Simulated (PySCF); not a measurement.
Ce(CH3)3: from a saddle point downhill

PySCF 2.14.0, RKS PBE0, Ce lcecp-1-SVP with ECP47, C def2-SVP, H def2-SVP; non-relativistic Hamiltonian with scalar-relativistic core potentials where named; density fitting; no spin-orbit coupling. Relaxed within the symmetry of its start, the geometry (C3h) is

```xyz
13

Ce    0.0000    0.0000    0.0000
C     2.4964   -0.0224    0.0000
H     2.9144    0.5126   -0.8790
H     2.9144    0.5126    0.8790
H     2.9686   -1.0248    0.0000
C    -1.2288    2.1732    0.0000
H    -1.9011    2.2677   -0.8790
H    -1.9011    2.2677    0.8790
H    -0.5968    3.0833    0.0000
C    -1.2676   -2.1507    0.0000
H    -1.0133   -2.7802   -0.8790
H    -1.0133   -2.7802    0.8790
H    -2.3718   -2.0584    0.0000
```

and its lowest harmonic modes are -101, -24, -24, -18, 100, 100 cm⁻¹ (negative: unstable). It was moved along the lowest mode and relaxed again, within the group C3 that the move left.

Where does it end, and how much lower?

In C3, 0.183 eV lower, after 17 steps:
```xyz
13

Ce    0.0000    0.0000   -0.8876
C     2.2892    0.0006    0.0407
H     3.0802    0.2552   -0.6936
H     2.3750    0.7452    0.8568
H     2.5671   -0.9789    0.4766
C    -1.1451    1.9822    0.0407
H    -1.7611    2.5399   -0.6936
H    -1.8329    1.6842    0.8568
H    -0.4358    2.7127    0.4766
C    -1.1440   -1.9828    0.0407
H    -1.3191   -2.7951   -0.6936
H    -0.5421   -2.4294    0.8568
H    -2.1313   -1.7337    0.4766
```

How do the contacts change?


```tsv
contact	saddle (Å)	end (Å)
Ce1–C2 (CH3)	2.497	2.470
Ce1–C6 (CH3)	2.497	2.470
Ce1–C10 (CH3)	2.497	2.470
```


Is the end a minimum?

Yes; lowest modes 60, 67, 67, 82, 98, 98 cm⁻¹.

An lcecp potential fixes the number of 4f electrons, so in runs with it no electron can move into or out of that shell.

State: singlet in the valence, with the 4f electrons in the core potential.

Timing: 4 timed runs behind this (inputs of 13 atoms) took 62 s to 2.6 min of wall time each, on 2 threads of Arm Neoverse V1. The hosts were shared with other jobs.
